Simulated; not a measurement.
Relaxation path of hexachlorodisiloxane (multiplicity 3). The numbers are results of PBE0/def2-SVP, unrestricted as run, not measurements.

```xyz
9

Cl     2.2429     0.1491    -1.7778
Si     1.5774     0.3613     0.0893
Cl     2.6171    -0.6701     1.3789
Cl     1.4160     2.2906     0.6088
O      0.0533    -0.2683     0.1551
Si    -1.5614    -0.4219    -0.0877
Cl    -2.0148     0.3350    -1.8473
Cl    -2.4316     0.6073     1.4319
Cl    -1.8989    -2.3829     0.0488
```
Charge 0, spin multiplicity 3.

Energy above the end point at the optimiser's evaluations (trial steps that it rejected included):

(evaluation, kcal/mol): (1, 78.94); (2, 34.24); (4, 19.04); (5, 12.25); (7, 1.83); (8, 1.20); (10, 0.65); (11, 0.50); (13, 0.26); (14, 0.16); (15, 0.10); (17, 0.08); (18, 0.05); (20, 0.02); (21, 0.02); (23, 0.01); (24, 0.01); (26, 0.00); (27, 0.00); (29, 0.00); (30, 0.00); (31, 0.00); (33, 0.00); (34, 0.00); (36, 0.00); (37, 0.00); (39, 0.00); (40, 0.00); (42, 0.00); (43, 0.00)

Distances along the way (Å):

```csv
evaluation,O5–Cl8,Si6–Cl8
1,2.93,2.03
9,2.76,3.19
17,2.57,3.16
26,2.60,3.20
34,2.60,3.21
43,2.60,3.21
```

Outcome: it ends as a complex of Cl5OSi2 + Cl (closest contact O5···Cl8 2.6 Å); very flat minimum (lowest mode 1 cm⁻¹; its symmetry is not resolved) (Cs). Which piece holds the spin is not read from the run. Distances between the pieces and their soft modes are only loosely converged. At this level the state lies 105.6 kcal/mol above the end found at multiplicity 1. <S²> = 2.00.
